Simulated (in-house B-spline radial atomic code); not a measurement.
Successive ionisation energies of dubnium; each step leads to the configuration of the next row (after the last: [Xe] 4f14 5d10 5f5/2(5) 6s2). Dirac energy differences include first-order Breit, QED and recoil terms. NIST's values go from ground level to ground level; the uncertainty of those that are theory runs from under 0.1 % in few-electron ions to several per cent in heavy many-electron ones. Computed with a radial B-spline atomic code at the basis-set limit: Dirac-Hartree-Fock, jj configuration that fills j = l - 1/2 first, finite nuclei.

For ions that NIST doesn't list, the configuration is carried over from the isoelectronic series.

A number in brackets counts the electrons of a j subshell.

```tsv
ion	configuration	ionisation energy (eV)	tabulated value (eV)	tabulated kind	computed minus tabulated (eV)	highest orbital	largest mean radius (bohr)
Db11+	[Rn] 5f5/2(6) 5f7/2(2)	220.8	220.9	tabulated theory	-0.1	6p3/2	1.2421
Db12+	[Rn] 5f5/2(6) 5f7/2(1)	246.5	254	tabulated theory	-7.5	6p3/2	1.2187
Db13+	[Rn] 5f5/2(6)	280.3	274	tabulated theory	6.3	6p3/2	1.1967
Db14+	[Rn] 5f5/2(5)	307.5	307	tabulated theory	0.5	6p3/2	1.1753
Db15+	[Rn] 5f5/2(4)	-	-	-	-	6p3/2	1.1552
Db16+	[Xe] 4f14 5d10 5f5/2(6) 5f7/2(2) 6s2 6p1/2(1)	336.2	-	-	-	5f7/2	1.0389
Db17+	[Xe] 4f14 5d10 5f5/2(6) 5f7/2(2) 6s2	353.6	-	-	-	5f7/2	0.98517
Db18+	[Xe] 4f14 5d10 5f5/2(6) 5f7/2(1) 6s2	382.2	-	-	-	5f7/2	0.97397
Db19+	[Xe] 4f14 5d10 5f5/2(6) 6s2	419.0	-	-	-	5f5/2	0.9631
```

Time and hardware: 10 timed runs behind this needed 0.87 to 2 s of wall time each (median 1.5 s), on one thread (processor not recorded).
